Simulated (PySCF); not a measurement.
**Tl(CN)3 at several levels of theory**

Computed with PySCF 2.14.0 (density fitting, no spin-orbit coupling) at the geometry relaxed with PBE0:

```xyz
7
Tl(CN)3 (singlet)
Tl    0.0000    0.0000    0.0000
C     2.1265    0.0000    0.0000
N     3.2865    0.0000    0.0000
C    -1.0632    1.8416    0.0000
N    -1.6432    2.8462    0.0000
C    -1.0632   -1.8416    0.0000
N    -1.6433   -2.8462    0.0000
```

```tsv
level	basis	state	HOMO (eV)	gap (eV)	charge on Tl1 (e)	dipole about the centre of mass (D)	largest force component (eV/Å)
PBE0	Tl def2-SVP with ECP60, C def2-SVP, N def2-SVP	singlet	-10.39	6.56	0.59	0.00	0.01
TPSSh	the same	singlet	-9.52	5.40	0.58	0.00	0.71
CAM-B3LYP	the same	singlet	-11.78	8.85	0.52	0.00	0.59
```

Charges are Mulliken's, which hang on the basis. The relaxation used the grid (50, 194), these runs (75, 302) or, all-electron (x2c bases, spin-free X2C Hamiltonian), (99, 590).

Q: What does PBE0 with Tl def2-TZVP with ECP60, C def2-TZVP, N def2-TZVP give here?

A: state singlet, HOMO (eV) -10.47, gap (eV) 6.52, charge on Tl1 (e) 0.89, dipole about the centre of mass (D) 0.00, largest force component (eV/Å) 0.94. Time: 18 s on 2 threads of Intel(R) Xeon(R) Platinum 8559C (Emerald Rapids), on a shared host, from free ions and atoms.

In the first row's basis the gap widens with exact exchange: 5.4 to 6.6 eV for TPSSh, PBE0 (a fixed share); 8.9 eV for CAM-B3LYP (rising or full at long range).
